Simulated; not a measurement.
`C[Si](C)(F)F` + H₂ → `C[SiH](F)F` + CH₄ at 700 K and 1 bar (hydrogenolysis of the Si–C bond).

Calculated with an electronic-structure code (gas phase, PBE0-D4/def2-TZVP geometries, no zero-point term in ΔE). CCSD(T)/CBS is the MP2 limit (def2-TZVPP, def2-QZVPP) plus CCSD(T) − MP2 in def2-TZVPP, frozen cores. This one scheme is used for every species.

```tsv
species	CCSD(T)/CBS energy (Eh)	H − E (kJ/mol)	S (J/(mol·K))
`C[Si](C)(F)F`	-568.55831	289.7	459.0
H₂	-1.17544	46.8	155.3
`C[SiH](F)F`	-529.27654	195.3	396.3
CH₄	-40.46206	145.9	224.0
```

H − E and S are ideal-gas, rigid-rotor, harmonic terms from PBE0-D4/def2-TZVP. For small species the MP2-based limit differs from directly extrapolated CCSD(T) by up to some mEh (0.8 for H₂); such offsets cancel only in part. 1 Eh = 2625.50 kJ/mol, R = 8.31446 J/(mol·K).

Q: By hand: ΔE, ΔH, ΔS and ΔG.

A: ΔE = (-529.27654) + (-40.46206) − (-568.55831) − (-1.17544) = -0.00485 Eh = -12.7 kJ/mol. Δ(H − E) = 195.3 + 145.9 − 289.7 − 46.8 = 4.7, so ΔH = -8.0 kJ/mol. ΔS = 396.3 + 224.0 − 459.0 − 155.3 = 6.0 J/(mol·K). ΔG = -8.0 − 700 × (6.0)/1000 = -12.2 kJ/mol.

Q: By hand: the equilibrium constant, and the temperature at which ΔG would vanish if ΔH and ΔS stayed fixed.

A: log₁₀ K = −ΔG/(RT ln 10) = 0.9. ΔH and −TΔS have one sign here, so there is no such temperature.

TΔS isn't small against ΔH here. A doubt of 5 kJ/mol in ΔE shifts log₁₀ K by 0.4 here. These are equilibria of isolated gas molecules and say nothing of rates. Largest T1 diagnostic: 0.011 (customary marks: 0.02 for closed shells, 0.045 for open ones).

Wall times of runs on species here (2 to 11 atoms): PBE0-D4/def2-TZVPP single point (4 runs), 0.05 to 3.9 s each; PBE0-D4/def2-TZVP vibrational analysis (4 runs), 0.15 s to 2.1 min each. They ran on 2 to 4 threads of AMD EPYC 7R13 or Arm Neoverse V2 (where recorded). Some hosts were shared, and the program was a development build.
